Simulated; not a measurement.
All-electron atom: Og I in [Rn] 5f14 6d10 7s2 7p6 (a chosen configuration; the ground configuration is not known). All-electron calculation, scalar-relativistic Kohn-Sham, SCAN, spin-unpolarised, spherical densities, finite nucleus; meta-GGA in the generalised Kohn-Sham scheme; Fermi nuclear charge, rms radius 6.14 fm (estimated from 0.836 A^(1/3) + 0.57 fm). Program: a radial shooting solver on a logarithmic mesh with Libxc functionals. Some entries of the table are withheld. Estimate them.

orbital  occ.  eigenvalue (eV)  <r^2> (bohr^2)
1s          2        -222899.9             (1)
2s          2        -46723.03        0.001662
2p          6        -33598.48        0.001857
3s          2        -12719.82             (2)
3p          6        -9239.808         0.01389
3d         10        -7360.282         0.01203
4s          2        -3757.539         0.04895
4p          6              (3)         0.06450
4d         10        -1918.049         0.06995
4f         14        -1285.307         0.06246
5s          2        -1040.319          0.1857
5p          6        -662.7717          0.2556
5d         10        -395.5089             (4)
6s          2        -220.8074          0.7212
5f         14        -155.6640          0.4296
6p          6        -112.2580           1.119
6d         10         -36.4182           1.911
7s          2         -27.7747           3.678
7p          6          -7.4437           8.180

Answer. 
(1) 1s <r^2> (bohr^2): 0.0001153
(2) 3s <r^2> (bohr^2): 0.01097
(3) 4p eigenvalue (eV): -2634.048
(4) 5d <r^2> (bohr^2): 0.3226

Run time: the run behind this took 0.13 s of wall time on one thread (processor not recorded).
